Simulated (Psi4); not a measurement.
C3H2N (SMILES C=[C-]C#N), charge -1, singlet, at a GFN2-xTB geometry (a gas-phase anion, which may not be bound at this level).

Input for Psi4:
```
memory 2 GB

molecule mol {
-1 1
C    -0.120595   -1.695859    0.008662
C     0.478959   -0.514868    0.006682
C    -0.036520    0.737111   -0.004464
H    -1.215760   -1.893473    0.001174
H     0.461673   -2.623511    0.018494
N    -0.168140    1.908383   -0.012135
}

set {
  basis def2-sv(p)
  reference rks
}

energy('blyp')
print_variables()
```

Task: What does this run give for the number of basis functions, nuclear repulsion energy?

Result: 
```json
{
  "number_of_basis_functions": "60",
  "nuclear_repulsion_energy": "82.9467 Eh"
}
```

Neither value depends on whether the anion is bound: the number of basis functions follows from the atoms and the basis set, and the nuclear repulsion energy from the geometry alone.
